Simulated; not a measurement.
Values are calculated unless marked as measured or tabulated.
All-electron atom: the astatine ion At46+ in [Kr] 4d3.

Level of theory: non-relativistic Kohn-Sham, TPSS, spin-polarised, spherical densities, point nucleus; open shells are filled with parallel spins first (spin-orbit coupling, left out, can overturn this in heavy ions); meta-GGA in the generalised Kohn-Sham scheme; relativity is left out, which matters for an element this heavy (a radial shooting solver on a logarithmic mesh with Libxc functionals).

Energy parts (eV):
| part | energy |
|---|---|
| total | -539495.28 |
| kinetic | 539434.68 |
| electron-nucleus | -1185584.01 |
| Hartree | 114620.71 |
| exchange-correlation | -7966.66 |

Orbitals (lengths in bohr, moments of r in powers of bohr):
| orbital | occ. | eigenvalue (eV) | <1/r> |
|---|---|---|---|
| 1s down | 1 | -87449.08 | 84.46 |
| 1s up | 1 | -87449.07 | 84.46 |
| 2s up | 1 | -16730.26 | 19.96 |
| 2s down | 1 | -16725.80 | 19.97 |
| 2p up | 3 | -16213.39 | 20.00 |
| 2p down | 3 | -16210.07 | 20.00 |
| 3s up | 1 | -5675.662 | 7.923 |
| 3s down | 1 | -5674.046 | 7.928 |
| 3p up | 3 | -5435.579 | 7.874 |
| 3p down | 3 | -5433.659 | 7.877 |
| 3d up | 5 | -4996.484 | 7.793 |
| 3d down | 5 | -4992.854 | 7.793 |
| 4s up | 1 | -2684.803 | 3.957 |
| 4s down | 1 | -2674.135 | 3.949 |
| 4p up | 3 | -2576.101 | 3.904 |
| 4p down | 3 | -2565.273 | 3.897 |
| 4d up | 3 | -2383.678 | 3.803 |
| 4d down | 0 | -2372.587 | 3.800 |

The highest occupied level is 4d up at -2383.7 eV. The spin density at the nucleus is -4.439 e/bohr^3 (1s -0.065, 2s -7.133, 3s -5.185, 4s 7.944). The electron density at the nucleus is 4.426e+05 e/bohr^3. Spin moment in Bohr magnetons: 3. Virial ratio -V/T = 2.00011. For comparison, the ionisation energy in NIST's Atomic Spectra Database is 2439 eV (theoretical). In exact Kohn-Sham theory the highest level is minus the ionisation energy, but local and semilocal functionals leave it too shallow, through self-interaction and a potential that decays too fast; potentials with the right tail come closer.

Run time: the calculation behind this took 0.14 s of wall time on one thread (processor not recorded).
